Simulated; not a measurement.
Competing steps

Reactants: SiH₂Cl₂ ([Cl][SiH2][Cl]) + CH₅N ([CH3][NH2]) (brackets give SMILES or just the links). Saddle points were found for several chosen steps; others may exist. Gas-phase electronic energies, without zero-point energy, by CCSD(T) at an estimated basis limit (MP2 extrapolated from triple and quadruple zeta, plus CCSD(T) − MP2 in triple zeta); the program, def2-TZVPP and QZVPP, frozen cores, on PBE0-D4/def2-TZVP structures. Extrapolation: Hartree–Fock as exp(−7.88 √X), correlation as X^−2.97. No counterpoise correction.

(1) Rank the steps by the energy of their saddle points, lowest first, and give each saddle's height above the lowest. (An estimate is asked for; the value comes from the calculation.)
A. four-centre ligand exchange, to CH₅Cl₂NSi ([CH3][NH][SiH]([Cl])[Cl]) + H₂ (breaks or loosens H–N, H–Si; forms H–H, N–Si)
B. four-centre ligand exchange, to CH₆ClNSi ([CH3][NH][SiH2][Cl]) + HCl (breaks or loosens Cl–Si, H–N; forms Cl–H, N–Si)

(2) Does the lowest of these saddles lead to the lowest end structure (the products still in contact)? (Judge from chemistry; the calculation decides.)

T1 diagnostic: at most 0.011.

For scale, one of the runs: CCSD(T)/def2-TZVPP, 286 basis functions, launched by `dft run in.yaml --threads 8 --pin off --events-out ev --progress --plain --max-ram 19148MiB`. Hardware: 8 CPU threads of an Arm Neoverse V2, shared host. Wall time 2.6 min; peak host memory 8.2 GiB.

## Answers

(1) By the calculation: B (0.0 kJ/mol), A (131.8 kJ/mol). Heights count from the lowest.

The lowest of these saddles lies at 22.9 kJ/mol relative to the separated reactants.

(2) The calculation gives: No: the step over a higher saddle ends lower. Relative to the separated reactants, the ends lie at 4.7 (CH₆ClNSi ([CH3][NH][SiH2][Cl]) + HCl); -57.9 (CH₅Cl₂NSi ([CH3][NH][SiH]([Cl])[Cl]) + H₂) kJ/mol.
